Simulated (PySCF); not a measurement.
## Vibration and rotation of InAt

RHF-CCSD(T) constants of InAt, ¹Σ⁺ (singlet), closed shell (PySCF, scalar-relativistic core potentials, basis sets In def2-SVPD with ECP28, At def2-SVPD with ECP60; masses 114.9039 and 209.9871 u):

```
ωe              : 149.3 cm⁻¹
ωexe            : 0.26 cm⁻¹
Be              : 0.026956 cm⁻¹
αe              : 6.77e-05 cm⁻¹
D (centrifugal) : 3.51e-09 cm⁻¹
De to In + At   : 3.22 eV
```

(1) Give the band origin of the fundamental and the first lines of its P and R branches.

(2) Near which J would the R branch turn back, without centrifugal distortion?

Correlated steps freeze 8 core orbitals. Correlated levels converge slowly with the basis: in double zeta they bind strong bonds too weakly, by up to about 1 eV, and carry superposition errors of some tenths. Spin–orbit coupling is left out, which matters for elements this heavy, above all for dissociation energies. Where the molecule has an RHF reference, its open-shell atoms are computed with UHF.

Results:

(1) ν0 = ωe − 2ωexe = 148.8 cm⁻¹, B0 = 0.026922, B1 = 0.026854 cm⁻¹.

```json
{"J″": "0", "P(J″) − ν0": "", "R(J″) − ν0": "0.054"}
{"J″": "1", "P(J″) − ν0": "-0.054", "R(J″) − ν0": "0.107"}
{"J″": "2", "P(J″) − ν0": "-0.108", "R(J″) − ν0": "0.161"}
{"J″": "3", "P(J″) − ν0": "-0.162", "R(J″) − ν0": "0.214"}
{"J″": "4", "P(J″) − ν0": "-0.216", "R(J″) − ν0": "0.267"}
{"J″": "5", "P(J″) − ν0": "-0.271", "R(J″) − ν0": "0.320"}
{"J″": "6", "P(J″) − ν0": "-0.325", "R(J″) − ν0": "0.373"}
```

(2) At J ≈ (B0 + B1)/(2(B0 − B1)) − 1 ≈ 400.
